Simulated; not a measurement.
CH6BClSi (`B[SiH](C)Cl`). The species carries charge 0 and has multiplicity 1. The geometry is a stationary point of PBE0-D4/def2-TZVP.

```xyz
10

B    -1.574    0.086   -0.986
Si    0.150   -0.571   -0.215
C     1.195    0.631    0.748
Cl   -0.748   -1.915    1.108
H    -2.096   -0.473   -1.905
H    -2.172    0.973   -0.451
H     1.010   -1.376   -1.123
H     0.586    1.185    1.465
H     1.987    0.110    1.290
H     1.664    1.349    0.068
```

Task: What is the dipole moment at ωB97M-V/def2-TZVPP? (Estimate.)

Result: Computed: 2.07 D, with components (1.03, 1.65, -0.69) D in this frame, pointing from negative to positive charge.

Task: And with PBE, r2SCAN, B3LYP? (An estimate is asked.)

Result: Computed: PBE 1.87 D, r2SCAN 1.98 D, B3LYP 2.02 D.

Task: Give the Mulliken charges with ωB97M-V, B3LYP, PBE in def2-TZVPP. (Best estimate.)

Result: the program gave:
```json
{"atom": "B1", "ωB97M-V": "-0.17", "B3LYP": "-0.08", "PBE": "-0.06"}
{"atom": "Si2", "ωB97M-V": "0.32", "B3LYP": "0.38", "PBE": "0.31"}
{"atom": "C3", "ωB97M-V": "-0.44", "B3LYP": "-0.38", "PBE": "-0.37"}
{"atom": "Cl4", "ωB97M-V": "-0.24", "B3LYP": "-0.27", "PBE": "-0.23"}
{"atom": "H5", "ωB97M-V": "0.10", "B3LYP": "0.06", "PBE": "0.04"}
{"atom": "H6", "ωB97M-V": "0.10", "B3LYP": "0.06", "PBE": "0.04"}
{"atom": "H7", "ωB97M-V": "-0.03", "B3LYP": "-0.09", "PBE": "-0.07"}
{"atom": "H8", "ωB97M-V": "0.13", "B3LYP": "0.11", "PBE": "0.11"}
{"atom": "H9", "ωB97M-V": "0.13", "B3LYP": "0.11", "PBE": "0.11"}
{"atom": "H10", "ωB97M-V": "0.11", "B3LYP": "0.10", "PBE": "0.10"}
```

B3LYP here is the variant with VWN-RPA as its local correlation; programs differ in this.

Wall times of runs on this molecule (10 atoms): PBE0-D4/def2-TZVPP single point, 4.1 s; B97M-V/def2-TZVPP single point, 12 s; wB97M-V/def2-TZVPP single point, 16 s; PBE0-D4/def2-TZVP relaxation, 86 s; PBE0-D4/def2-TZVP vibrational analysis, 2.7 min. They ran on 2 threads of Arm Neoverse V2. The hosts were shared with other jobs. The program was a development build.
